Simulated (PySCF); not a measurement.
C3H5FO2, SMILES C(O)([C@@H](F)C)=O.

Coordinates come from a PBE0-D3(BJ)/def2-SVP optimisation. Other conformers were not sampled.

Two levels are set side by side: TDA-PBE/def2-SVPD (PySCF) and TDA-LC-ωPBE/def2-SVPD (PySCF). Vertical, same geometry. The lowest singlet is HOMO→LUMO 100 % with PBE and HOMO→LUMO+1 40 %, HOMO→LUMO 40 %, HOMO→LUMO+2 10 % with the other functional; states are paired by order. Differences are taken from unrounded values.

| quantity | TDA-PBE |
|---|---|
| lowest singlet excitation (eV) | 5.53 |
| lowest triplet excitation (TDA) (eV) | 5.03 |
| first bright state (f over 0.05) (eV) | 6.48 |
| its oscillator strength | 0.05 |

Q: These are the TDA-PBE values. What does TDA-LC-ωPBE give? (An estimate is asked for; the answer gives what the named calculation found.)

A: 
```json
[
 {"quantity": "lowest singlet excitation (eV)", "TDA-LC-ωPBE": "5.95", "TDA-PBE minus TDA-LC-ωPBE": "-0.42"},
 {"quantity": "lowest triplet excitation (TDA) (eV)", "TDA-LC-ωPBE": "5.39", "TDA-PBE minus TDA-LC-ωPBE": "-0.36"},
 {"quantity": "first bright state (f over 0.05) (eV)", "TDA-LC-ωPBE": "8.26", "TDA-PBE minus TDA-LC-ωPBE": "-1.78"},
 {"quantity": "its oscillator strength", "TDA-LC-ωPBE": "0.06", "TDA-PBE minus TDA-LC-ωPBE": "-0.01"}
]
```

A lower first singlet is the usual sign of a functional without exact exchange. Differences between two approximate levels are no errors against the true value.

Rough cost on one machine, each run with all the roots and properties that it gave: TDA-LC-ωPBE against TDA-PBE about 3 times.
